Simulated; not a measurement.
All-electron atom: Ts I in [Rn] 5f14 6d10 7s1.5 7p5 7d0.5 (fractional occupations, a model configuration). All-electron calculation, scalar-relativistic Kohn-Sham, SOGGA, spin-unpolarised, spherical densities, point nucleus. Program: a radial shooting solver on a logarithmic mesh with Libxc functionals.

Radial electron density D(r) = 4 pi r^2 rho(r):

| r (bohr) | D(r) (e/bohr) |
|---|---|
| 0.0008901 | 88.29 |
| 0.001286 | 117.0 |
| 0.001858 | 148.4 |
| 0.002663 | 176.0 |
| 0.003848 | 192.3 |
| 0.00556 | 188.1 |
| 0.007969 | 167.2 |
| 0.01151 | 154.8 |
| 0.01664 | 185.5 |
| 0.02404 | 240.5 |
| 0.03445 | 238.0 |
| 0.04978 | 196.4 |
| 0.07192 | 235.8 |
| 0.1031 | 227.2 |
| 0.1489 | 173.4 |
| 0.2152 | 192.3 |
| 0.3084 | 100.4 |
| 0.4457 | 86.57 |
| 0.6439 | 57.94 |
| 0.9229 | 30.51 |
| 1.333 | 15.59 |
| 1.927 | 6.365 |
| 2.762 | 2.707 |
| 3.99 | 0.6982 |
| 5.765 | 0.08459 |
| 8.263 | 0.02910 |
| 11.94 | 0.03762 |
| 17.25 | 0.02192 |
| 24.72 | 0.003316 |

D(r) has 6 maxima, at r = 0.00430, 0.0284, 0.0851, 0.199, 0.453, 12.7 bohr, and minima at 0.0111, 0.0510, 0.144, 0.374, 8.00 bohr, inside which lie 1.76, 10.34, 30.26, 62.95, 116.61 electrons.

The calculation behind this needed 0.23 s of wall time on one thread (processor not recorded).
